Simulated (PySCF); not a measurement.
Compound: C2H4Br2OSi.
Geometry (PBE0-D3(BJ)/def2-SVP, Å), atoms numbered from 1 in this order:
```xyz
10
C2H4Br2OSi angstrom
Br     0.638    0.263   -0.147
C      1.120   -1.325   -1.025
C      0.252   -2.291   -1.343
O     -1.062   -2.341   -1.127
Si    -2.254   -1.368   -0.459
Br    -4.111   -2.541   -0.760
H      2.179   -1.415   -1.263
H      0.633   -3.183   -1.851
H     -2.064   -1.201    1.001
H     -2.410   -0.100   -1.207
```

Theory: PBE0-D3(BJ)/def2-SVP geometry optimisation, gas phase in PySCF 2.14.0.

Take the most abundant isotopes and a rigid rotor. The values belong to one conformer with, in the numbering `[Br:1]/[CH:2]=[CH:3]\[O:4][SiH2:5][Br:6]`, C2–C3–O4–Si5 1°, C3–O4–Si5–Br6 178°.

Task: Give the principal moments of inertia and the rotational constants in MHz.

Result: Ia = 129.49, Ib = 1314.94, Ic = 1438.13 u·Å²; 505379 MHz·u·Å²/I gives A = 3903, B = 384.3, C = 351.4 MHz.

Task: Classify the top.

Result: A near-prolate asymmetric top. Ray's parameter κ = (2B − A − C)/(A − C) = -0.981; −1 is the prolate and +1 the oblate limit.

Task: Is it planar, by Δ = Ic − Ia − Ib?

Result: Not planar: Δ = Ic − Ia − Ib = -6.30 u·Å². For a rigid frame Δ = −2 Σ m c², so Σ m c² = 3.15 u·Å² lies off the ab plane: 3.13 from hydrogen and 0.02 from heavier atoms. The atom farthest from that plane is 1.27 Å away.

Task: Give the other two planar moments, Paa and Pbb, and the rms extents of the mass along the axes.

Result: Paa = Σ m a² = (Ib + Ic − Ia)/2 = 1311.79 and Pbb = Σ m b² = (Ia + Ic − Ib)/2 = 126.34 u·Å². With the mass M = 229.84 u, the rms extents √(P/M) along a, b and c are 2.39, 0.74, 0.12 Å.

Task: List the rotational levels J(Ka,Kc) to J = 3 (K).

Result: Above 0(0,0), as E/k:
J = 1: 1(0,1) 0.035, 1(1,1) 0.204, 1(1,0) 0.206
J = 2: 2(0,2) 0.106, 2(1,2) 0.273, 2(1,1) 0.278, 2(2,1) 0.785, 2(2,0) 0.785
J = 3: 3(0,3) 0.212, 3(1,3) 0.377, 3(1,2) 0.386, 3(2,2) 0.890, 3(2,1) 0.891, 3(3,1) 1.739, 3(3,0) 1.739
The levels of one J sum to (2J + 1)J(J + 1)(A + B + C)/3.

Task: Predict some low-J microwave lines.

Result: The dipole components are |μa| = 1.54 D, |μb| = 0.68 D, |μc| = 0.01 D. The squared components, which scale the intensities, stand as 1.00 : 0.20 : 0.00 (a : b : c). Some lines, for components of 0.1 D or more:

```
type  branch         J(Ka,Kc)    MHz  lower level (cm⁻¹)
   a       R  4(1,3) ← 3(1,2)   3008               0.268
   a       R  5(2,4) ← 4(2,3)   3678               0.717
   a       R  5(4,1) ← 4(4,0)   3679               2.132
   b       Q  5(1,4) ← 5(0,5)   3788               0.368
   b       Q  3(2,2) ← 3(1,3)  10703               0.262
   b       Q  5(2,4) ← 5(1,5)  10852               0.478
   b       R  2(2,0) ← 1(1,1)  12093               0.142
   b       R  3(2,2) ← 2(1,1)  12762               0.193
   b       Q  3(3,1) ← 3(2,2)  17674               0.619
   b       Q  5(3,3) ← 5(2,4)  17676               0.840
   b       R  4(3,1) ← 3(2,2)  20618               0.619
   b       R  5(3,3) ← 4(2,2)  21351               0.717
   b       Q  5(4,1) ← 5(3,2)  24743               1.429
   b       Q  4(4,0) ← 4(3,1)  24744               1.307
   b       R  4(4,0) ← 3(3,1)  27687               1.208
   b       Q  5(5,0) ← 5(4,1)  31813               2.255
   b       Q  5(5,1) ← 5(4,2)  31813               2.255
```

No PBE0-D3(BJ)/def2-SVP frequencies stand behind this structure, so it isn't proved a minimum. No vibrational averaging or centrifugal distortion is included, and the geometry carries the error of its method. Quadrupole hyperfine structure (79Br) is left out.

On an Arm Neoverse V2 with one thread, shared host with 96 logical CPUs at a one-minute load of 37, this took 1.9 min and 0.60 GiB of memory at its peak. This is the geometry optimisation.
